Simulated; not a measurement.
A made-up structure of C₂H₂OSi, singlet:

```
atom    x (Å)    y (Å)    z (Å)
  C1  -0.5658   0.9332  -0.2446
 Si2   0.1596  -0.3945  -1.5189
  C3   0.8308  -1.3794   0.2472
  O4   1.2586  -2.0166   1.2575
  H5  -1.1586   1.8934  -0.7109
  H6  -0.5245   0.9640   0.9696
```

It is relaxed with PBE-D4/def2-SVP and then PBE0-D4/def2-TZVP. Atoms count as bonded within 1.22 times the sum of their covalent radii (H–H: 0.88 Å). The end point is not checked to be a true minimum.

(1) Does its bonding change? (Judge from chemistry; the calculation decides.)

## Answers

(1) Computed: No: no bond forms or breaks.

Where it ends: The first stage lowers the energy by 1.47 eV in 9 steps. It ends as C₂H₂OSi (C=[Si]=C=O):
```xyz
6
angstrom
C -0.5052 0.8332 -0.2181
Si 0.1422 -0.3520 -1.3563
C 0.7418 -1.2316 0.2203
O 1.1239 -1.8006 1.1223
H -1.0346 1.6906 -0.6342
H -0.4681 0.8604 0.8660
```

For scale, one of the runs: PBE0-D4/def2-TZVP relaxation, 142 basis functions, launched by `dft run in.yaml --threads 2 --pin off --events-out ev --progress --plain --max-ram 4352MiB`. Hardware: 2 CPU threads of an Intel Xeon 6975P-C, shared host. Wall time about 21 s.
